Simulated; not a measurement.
`CO[BH][ZnH]` + CH₃OH → `C[O][ZnH]` + `BOC` at 400 K and 1 bar (cleavage of the Zn–B bond).

Computed with an electronic-structure code on PBE0-D4/def2-TZVP structures; ΔE is electronic, products minus reactants. CCSD(T)/CBS is the MP2 limit (def2-TZVPP, def2-QZVPP) plus CCSD(T) − MP2 in def2-TZVPP, frozen cores. This one scheme is used for every species. Scalar relativity is left out up to krypton. Each species was taken in one conformer, which may not be the lowest.

```json
{"species": "`CO[BH][ZnH]`", "CCSD(T)/CBS energy (Eh)": "-1919.39909", "H − E (kJ/mol)": "189.3", "S (J/(mol·K))": "353.5"}
{"species": "CH₃OH", "CCSD(T)/CBS energy (Eh)": "-115.61712", "H − E (kJ/mol)": "151.2", "S (J/(mol·K))": "252.6"}
{"species": "`C[O][ZnH]`", "CCSD(T)/CBS energy (Eh)": "-1893.99751", "H − E (kJ/mol)": "147.6", "S (J/(mol·K))": "321.6"}
{"species": "`BOC`", "CCSD(T)/CBS energy (Eh)": "-141.04597", "H − E (kJ/mol)": "188.1", "S (J/(mol·K))": "287.6"}
```

H − E and S are ideal-gas, rigid-rotor, harmonic terms from PBE0-D4/def2-TZVP, for one conformer and one mirror image of each species. 1 Eh = 2625.50 kJ/mol, R = 8.31446 J/(mol·K).

**Question.** By hand: ΔE, ΔH, ΔS and ΔG.

**Answer.** ΔE = (-1893.99751) + (-141.04597) − (-1919.39909) − (-115.61712) = -0.02727 Eh = -71.6 kJ/mol. Δ(H − E) = 147.6 + 188.1 − 189.3 − 151.2 = -4.8, so ΔH = -76.4 kJ/mol. ΔS = 321.6 + 287.6 − 353.5 − 252.6 = 3.1 J/(mol·K). ΔG = -76.4 − 400 × (3.1)/1000 = -77.6 kJ/mol.

**Question.** By hand: the equilibrium constant, and the temperature at which ΔG would vanish if ΔH and ΔS stayed fixed.

**Answer.** log₁₀ K = −ΔG/(RT ln 10) = 10.1. ΔH and −TΔS have one sign here, so there is no such temperature. One of them is within its doubt of zero, so this could turn.

The number of gas molecules stays the same, so ΔS is small and ΔH decides. A doubt of 5 kJ/mol in ΔE shifts log₁₀ K by 0.7 here. Other conformers and mirror images would add mixing entropy, several J/(mol·K) or more a flexible species. These are equilibria of isolated gas molecules and say nothing of rates. Largest T1 diagnostic: 0.017 (customary marks: 0.02 for closed shells, 0.045 for open ones).

Wall-clock times of runs on species here (6 to 9 atoms): PBE0-D4/def2-TZVPP single point (4 runs), 1 to 2.1 s each on 2 to 4 threads; MP2/def2-QZVPP single point, 5 s on 4 threads; CCSD(T)/def2-TZVPP single point (2 runs), 6.5 to 11 s each on 2 to 4 threads; PBE0-D4/def2-TZVP relaxation (4 runs), 6 to 32 s each on 2 to 4 threads; PBE0-D4/def2-TZVP vibrational analysis (4 runs), 28 to 85 s each on 2 to 4 threads; CCSD(T)/def2-QZVPP single point, 87 s on 2 threads. They ran on various AMD EPYC and Arm Neoverse processors (where recorded). Some hosts were shared, and the program was a development build.
